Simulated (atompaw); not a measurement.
## titanium (Ti): PAW (atompaw) pseudisation with PBEsol, scalar-relativistic reference atom.

The input file (atompaw 4.2.0.5):

```
Ti 22
GGA-PBESOL scalarrelativistic loggrid 1500 logderivrange -7 5 301
4 4 3 0 0 0
4 0 1.75
4 1 0.25
3 2 2
0 0 0
c
c
v
v
c
v
v
v
2
2.15 2.00 1.70 1.40
n
n
y
1.1
n
bloechl sinc
3 0 troulliermartins
PWSCFOUT
UPFDX 0.0125d0 UPFXMIN -7.d0 UPFZMESH 22.d0
END
```

Command:

```bash
atompaw < Ti.input > Ti.log
```

Resulting log (summary file):

```
Completed calculations for Ti (AE)

 Exchange-correlation type: GGA, Perdew-Burke-Ernzerhof modified (PBEsol)

 Radial integration grid is logarithmic
 r0 =   3.7230371E-04 h =   8.1906817E-03   n =      1500 rmax =   8.0000000E+01

 Scalar relativistic calculation

 AEatom converged in  44 iterations
   nz     =  22.00
   delta  =       3.863497398283E-17

 All Electron Orbital energies:
  n  l      occupancy      energy
  1  0      2.0000000E+00 -3.5744257E+02
  2  0      2.0000000E+00 -3.9436915E+01
  3  0      2.0000000E+00 -4.6155683E+00
  4  0      1.7500000E+00 -3.4398771E-01
  2  1      6.0000000E+00 -3.2652386E+01
  3  1      6.0000000E+00 -2.8754083E+00
  4  1      2.5000000E-01 -1.1903059E-01
  3  2      2.0000000E+00 -3.3767067E-01

 Total energy
   Total                    :    -1705.14245979830707

 ---
 Completed calculations for Ti (SC)

 Exchange-correlation type: GGA, Perdew-Burke-Ernzerhof modified (PBEsol)

 Radial integration grid is logarithmic
 r0 =   3.7230371E-04 h =   8.1906817E-03   n =      1500 rmax =   8.0000000E+01

 Scalar relativistic calculation

 SCatom converged in   4 iterations
   nz     =  22.00
   delta  =       8.740988285518E-16

 Valence Electron Orbital energies:
  n  l      occupancy      energy
   3  0      2.0000000E+00 -4.6155683E+00
   4  0      1.7500000E+00 -3.4398771E-01
   3  1      6.0000000E+00 -2.8754083E+00
   4  1      2.5000000E-01 -1.1903059E-01
   3  2      2.0000000E+00 -3.3767067E-01

 Total energy
   Total                    :    -1705.14245980156761
   Valence                  :     -181.18533886517656

 PAW parameters:
       lmax =            2
         rc =    2.1592657774775876
        irc =         1059
   rc_shape =    2.0057918493459810
    rc_vloc =    1.7026608732139350
    rc_core =    1.4102418838071846
   Vloc: Norm-conserving Troullier-Martins with l= 3;e=   0.0000E+00
   Projector type: Bloechl + Gram-Schmidt ortho.
   Sinc^2 compensation charge shape zeroed at   2.0058E+00

 Number of basis functions     6
 No.   n  nodes  l      Energy         Cp coeff         Occ
  1    3    2    0   -0.4615568E+01 -0.5864291E+01  0.2000000E+01
  2    4    3    0   -0.3439877E+00 -0.8395165E+01  0.1750000E+01
  3    3    1    1   -0.2875408E+01 -0.9894495E+00  0.6000000E+01
  4    4    2    1   -0.1190306E+00 -0.1217935E+01  0.2500000E+00
  5    3    0    2   -0.3376707E+00  0.3150446E+01  0.2000000E+01
  6  999    1    2    0.1100000E+01  0.5216316E+01  0.0000000E+00

 Eigenvalues of overlap operator (in the basis of projectors):
    1        2.48417974E-01
    2        4.70179674E-01
    3        9.35231885E-01
    4        5.79360993E+00
    5        6.47397635E+00
    6        1.94262425E+01

 Orbital leakage outside PAW augmentation regions
   orb  is_core?  %out_of_sphere
   1 0    T           0.00
   2 0    T           0.00
   3 0    F           0.93
   4 0    F          87.13
   2 1    T           0.00
   3 1    F           2.43
   4 1    F          95.60
   3 2    F          21.75

 Summary of PAW energies
   Total valence energy     :   -181.18533361141101
   Smooth energy            :    -13.98629806576364
   One center               :   -167.19903554564738
   Smooth kinetic           :     51.63756788719238
   Vloc energy              :    -50.28372222533985
   Smooth exch-corr         :    -18.48845790386852
   One-center xc            :    -63.35151756016452
```

The run took about 11 s on one core of a shared server CPU.
